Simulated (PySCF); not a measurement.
Isomers of C4H4F5N, one GFN2-xTB conformer each. Single-point energies are computed at PBE0/pcSseg-1 (PySCF, gas phase, no added dispersion term), electronic only.

| SMILES | GFN2-xTB relative energy (kcal/mol) |
| --- | --- |
| FC(F)(F)C(F)(F)[C@H]1CN1 | 0.0 |
| [H]/N=C/CC(F)(F)C(F)(F)F | 0.1 |

Conformers: `[F:1][C:2]([F:3])([F:4])[C:5]([F:6])([F:7])[C@H:8]1[CH2:9][NH:10]1` with C2–C5–C8–C9 -154°; `[H]/[N:1]=[CH:2]/[CH2:3][C:4]([F:5])([F:6])[C:7]([F:8])([F:9])[F:10]` with N1–C2–C3–C4 128°, C2–C3–C4–F5 178°.

What does PBE0/pcSseg-1 give for the same structures?

```tsv
SMILES	PBE0/pcSseg-1 E (Eh)	PBE0/pcSseg-1 (kcal/mol)	GFN2-xTB (kcal/mol)	point group
[H]/N=C/CC(F)(F)C(F)(F)F	-708.01883	0.0	0.1	C1
FC(F)(F)C(F)(F)[C@H]1CN1	-707.99869	12.6	0.0	C1
```

GFN2-xTB puts FC(F)(F)C(F)(F)[C@H]1CN1 lowest instead. As drawn, the lower has a C=N bond, which the higher lacks; the higher has a three-membered ring, which the lower lacks.

Which frontier levels, dipoles and rotational constants go with these structures?

```tsv
SMILES	HOMO (eV, PBE0/pcSseg-1)	LUMO (eV)	dipole (D)	A, B, C (MHz)
[H]/N=C/CC(F)(F)C(F)(F)F	-7.98	-0.59	2.24	1790, 1176, 967.9
FC(F)(F)C(F)(F)[C@H]1CN1	-7.79	1.25	1.61	2122, 1102, 995.4
```

Run times: of two timed runs behind this (PBE0/pcSseg-1 NMR shielding; inputs of 14 atoms), the shorter needed 27 s of wall time and the longer 34 s, on one thread of Intel Xeon Platinum 8488C (where recorded). Some hosts were shared with other jobs, which can slow a run.
